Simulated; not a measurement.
Consider the ligand exchange at the Al–O bond: `C#C[O][AlH][CH3]` + silanol → `[CH3][AlH][O][SiH3]` + `C#CO`.

Calculated with an electronic-structure code (gas phase, PBE0-D4/def2-TZVP geometries, no zero-point term in ΔE). CCSD(T)/CBS is the MP2 limit (def2-TZVPP, def2-QZVPP) plus CCSD(T) − MP2 in def2-TZVPP, frozen cores. This one scheme is used for every species. Functionals use def2-TZVPP. One conformer a species, not always the lowest.

`C#C[O][AlH][CH3]`:

Cartesian coordinates in Å:
```
C 1.124 -2.513 0.150
C 0.581 -1.704 -0.553
O 0.003 -0.856 -1.319
Al -0.594 0.738 -1.005
C -0.406 1.448 0.784
H 1.604 -3.237 0.762
H -1.230 1.391 -2.288
H 0.643 1.436 1.095
H -0.948 0.826 1.503
H -0.778 2.471 0.872
```

`O[SiH3]`:

Cartesian coordinates in Å:
```
O -0.322 0.170 -1.229
Si -0.038 -0.157 0.361
H 0.257 0.793 -1.668
H 1.318 -0.738 0.569
H -1.072 -1.136 0.766
H -0.143 1.068 1.201
```

`[CH3][AlH][O][SiH3]`:

Z-matrix (Å, degrees):
```
C
Al 1 1.942
H 1 1.093 2 112.4
H 1 1.096 2 110.3 3 -119.5
H 1 1.094 2 111.7 3 122.1
O 2 1.688 1 119.8 3 22.6
H 2 1.582 1 124.0 3 -158.2
Si 6 1.621 2 169.7 1 -4.7
H 8 1.489 6 110.8 2 -9.3
H 8 1.488 6 110.1 2 110.7
H 8 1.488 6 110.2 2 -129.3
```

`C#CO`:

Cartesian coordinates in Å:
```
C 0.823 -0.741 0.105
C -0.032 0.097 0.142
O -0.940 1.021 0.257
H 1.580 -1.486 0.065
H -1.431 1.110 -0.569
```

(1) Is it downhill or uphill in electronic energy at CCSD(T)/CBS, and by how much? (Best estimate.)

(2) What do these levels give: ωB97X-V, PBE-QIDH, RPA@PBE/def2-TZVPP, HF/def2-SVP, CCSD(T)/def2-SVP, SCS-MP2/def2-TZVPP? (Best estimate.)

Largest T1 diagnostic among the species: 0.013.

Answers

(1) Computed: Downhill: ΔE = -0.04 eV.

(2) Computed: ωB97X-V -0.04, PBE-QIDH -0.04, RPA@PBE/def2-TZVPP -0.06, HF/def2-SVP -0.16, CCSD(T)/def2-SVP -0.12, SCS-MP2/def2-TZVPP -0.05 eV.

Leaving LDA and LC-ωPBE aside and taking each functional with its dispersion term where it has one, the values, not all of them listed here, spread over 0.07 eV, from BHLYP-D4 to revPBE-D4. At CCSD(T), def2-SVP lies −0.08 eV from the extrapolated value and def2-TZVPP −0.01 eV. From BLYP to BHLYP (50 % exact exchange), in def2-TZVPP and without D4, ΔE moves by −0.04 eV.

Wall times of runs on species here (5 to 11 atoms): revPBE-D4/def2-TZVPP single point (4 runs), 0.4 to 4.3 s each on 2 to 4 threads; PBE-D4/def2-TZVPP single point (4 runs), 0.5 to 4.4 s each on 2 to 4 threads; BHLYP-D4/def2-TZVPP single point (4 runs), 0.55 to 6 s each on 2 to 4 threads; PBE0-D4/def2-TZVP relaxation (4 runs), 3.5 to 43 s each on 2 to 4 threads; CCSD(T)/def2-QZVPP single point, 33 s on 4 threads; PBE0-D4/def2-TZVP vibrational analysis (4 runs), 10 s to 3.7 min each on 2 to 4 threads. They ran on Arm Neoverse V1 or Arm Neoverse V2 (where recorded). Some hosts were shared with other jobs. The program was a development build.
